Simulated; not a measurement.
Gas-phase electronic energies from the program, PBE0-D4/def2-TZVP geometries. CCSD(T)/CBS is the MP2 limit (def2-TZVPP, def2-QZVPP) plus CCSD(T) − MP2 in def2-TZVPP, frozen cores. This one scheme is used for every species, atoms too. DFT in def2-TZVPP. B3LYP here is the variant with VWN-RPA as its local correlation; programs differ in this. HSE06 is defined as in plane-wave codes. No spin–orbit coupling; open shells (•) take unrestricted orbitals. Spin–orbit coupling would lower the free atoms: a little for C, F, S, Si. Each species was taken in one conformer, which may not be the lowest.

`C[SiH2]C(F)S` → 2 C• + F• + 7 H• + S• + Si•  (atomization)

| level | ΔE (kcal/mol) | difference from CCSD(T)/CBS |
| --- | --- | --- |
| B3LYP-D4 | 992.1 | -1.9 |
| HSE06-D4 | 994.4 | 0.4 |
| BHLYP-D4 | 966.8 | -27.2 |
| PBE-QIDH | 985.8 | -8.2 |
| r2SCAN | 995.1 | 1.1 |
| PBE0 | 988.3 | -5.7 |
| r2SCANh | 989.3 | -4.7 |
| HSE06 | 989.3 | -4.7 |
| CAM-B3LYP | 990.8 | -3.2 |
| LC-ωPBE | 987.1 | -6.9 |
| HF/def2-SVP | 727.0 | -267.0 |
| MP2/def2-TZVPP | 977.9 | -16.1 |
| CCSD(T)/def2-TZVPP | 967.8 | -26.2 |
| SCS-MP2/def2-QZVPP | 992.5 | -1.5 |
| HF/CBS(def2) | 728.4 | -265.6 |
| CCSD/CBS(def2) | 980.0 | -14.0 |
| CCSD(T)/CBS | 994.0 | 0 |

Largest T1 diagnostic among the species: 0.012.

Leaving LDA and LC-ωPBE aside and taking each functional with its dispersion term where it has one, the values, not all of them listed here, spread over 42.0 kcal/mol, from BHLYP-D4 to PBE-D4. LDA lies +132.8 kcal/mol from PBE without D4, its usual overbinding. In def2-TZVPP, CCSD(T) changes the Hartree–Fock value by +240.8 kcal/mol (the triples alone add +13.9 kcal/mol) and MP2 changes it by +250.9 kcal/mol; breaking electron pairs costs correlation energy, which Hartree–Fock lacks. From BLYP to BHLYP (50 % exact exchange), in def2-TZVPP and without D4, ΔE moves by −15.8 kcal/mol: exact exchange takes away binding that semilocal exchange gives to molecules.

For atomizations the MP2-based limit and the directly extrapolated one differ by several kJ/mol either way, and by 10 to 25 for some Ge, Se and Sn compounds, so smaller differences from it don't rank the levels.

Wall times of runs on species here (12 atoms): PBE-D4/def2-TZVPP single point, 1.7 s; B3LYP-D4/def2-TZVPP single point, 3.4 s; BHLYP-D4/def2-TZVPP single point, 4.6 s; CCSD(T)/def2-SVP single point, 8 s; MP2/def2-QZVPP single point, 17 s; PBE0-D4/def2-TZVP vibrational analysis, 3.7 min. They ran on 4 threads of Intel Xeon Platinum 8559C (where recorded). Some hosts were shared, so the times are rough. The program was a development build.
